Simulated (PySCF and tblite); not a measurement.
Values are calculated unless marked as measured or tabulated.
C4H9BS2, numbered as in [CH3:1][C@@H:2]1[CH2:3][S:4][CH2:5][BH:6][S:7]1.

Conformers came from 200 starts (ETKDG and KDG, UFF, GFN2-xTB); geometries are GFN2-xTB. Energies: PBE0-D3(BJ)/pcSseg-1, with GFN2-xTB thermal terms (modes under about 100 cm⁻¹ blended into free rotors). Symmetry numbers and mirror images are counted. Conformers within 2.5 kcal/mol (GFN2-xTB free energy) were kept, 4 at most. Codes: tblite and PySCF.

Rotational constants are equilibrium values for the commonest isotopes; dipoles come from the energy level named.

The 6-ring runs over atoms 2–3–4–5–6–7.

```json
{"conformer": "1", "shape": "6-ring envelope (ring torsions 71, -34, 5, 0, 33, -73°)", "symmetry": "C1"}
{"conformer": "2", "shape": "6-ring envelope (ring torsions -70, 34, -7, 2, -32, 72°)", "symmetry": "C1"}
```

(1) Give the rotational constants and dipole components, as needed to look for these species in a jet-cooled rotational spectrum.

## Answers

(1) 
```json
{"conformer": "1", "A (MHz)": "2579", "B (MHz)": "1627", "C (MHz)": "1058", "abs μa (D)": "0.77", "abs μb (D)": "0.80", "abs μc (D)": "0.55", "κ": "-0.25", "Ic−Ia−Ib (u Å²)": "-28.8"}
{"conformer": "2", "A (MHz)": "2383", "B (MHz)": "1803", "C (MHz)": "1225", "abs μa (D)": "0.19", "abs μb (D)": "0.79", "abs μc (D)": "0.68", "κ": "0.00", "Ic−Ia−Ib (u Å²)": "-79.9"}
```


Conformer gaps in pcSseg-1 on xTB geometries can be 2 kcal/mol off for S=O, P=O and other polar bonds.

Timing: the run behind this (16 atoms in its input) took 85 s (wall time) on one thread of Intel Xeon Platinum 8259CL. The host was shared with other jobs.
